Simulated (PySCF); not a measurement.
SMILES C[SiH2][N](C)[Al]([CH3])[CH3] (C4H14AlNSi) at its GFN2-xTB optimised geometry (Å):

```
21

Si     2.0404    -1.3261     0.2547
C      3.2076    -1.0274     1.7285
N      0.9850     0.0327     0.0000
C      1.6572     1.3129    -0.2227
Al    -0.8440     0.0327     0.0000
C     -1.8066     1.7826     0.0000
C     -1.8024    -1.7101     0.0006
H      2.8731    -1.5329    -0.9467
H      1.1701    -2.4776     0.5104
H      2.6557    -0.7532     2.6237
H      3.9207    -0.2334     1.5250
H      3.7778    -1.9231     1.9546
H      2.2703     1.5977     0.6367
H      0.9165     2.0986    -0.3878
H      2.3088     1.2683    -1.1004
H     -1.7320     2.3180    -0.9524
H     -1.4632     2.4776     0.7733
H     -2.8731     1.6111     0.1766
H     -1.7245    -2.2287     0.9605
H     -1.4176    -2.4021    -0.7540
H     -2.8695    -1.5725    -0.1975
```

Calculation: PBE0/def2-SVP (PySCF).

Map of the log10 of the electron density (e/bohr³), floored at −4 on the plane z = 0.8 Å:

```
|                           |
|                           |
|         .                 |
|      .::-::.              |
|     .:-=+==:.  ..         |
|    :-=+*#*+-::::::::.     |
|   :-=+*%@%*=---=====-.    |
|  .-=+*#@@@#+--=+****=:.   |
|  :-+*#%%@%*+==+*#%%#+-.   |
|  :=+##%%%#*+==+*#@@%*=:   |
|  .-+*#####*+++**#%%#+-:.  |
|   :=++**##****####**==--:.|
|   .:-=+*****##%%#*++++++=:|
|    .:=++**#*#%%%%#******=-|
|   .:-=+*****##%%%######*+-|
|   .-=+**##****###%%%%##*=-|
|  .:=+*##%#*+++*##@@%%%*+=:|
|  .-=+*%%%#*+=+*#%%%%%#*+-:|
|  .:=+#%@@%*==*#%%%###*+=-:|
|   :-+*%@@%*==*%@%%#*++==:.|
|   .:=+#%%*+-=*#%%#*+==-:. |
|    .:=+**+=--+*#*+=--::.  |
|     .:-==-:::-=++=-:..    |
|      ..::.. .::--:..      |
|               ....        |
|                           |
|                           |
```
Scale: ten equal steps from -4.00 (start of ' ') to -0.582 (end of '@'), in the order ' .:-=+*#%@'; x runs from -5.00 to 5.00, y from -5.00 (bottom) to 5.00 (top).
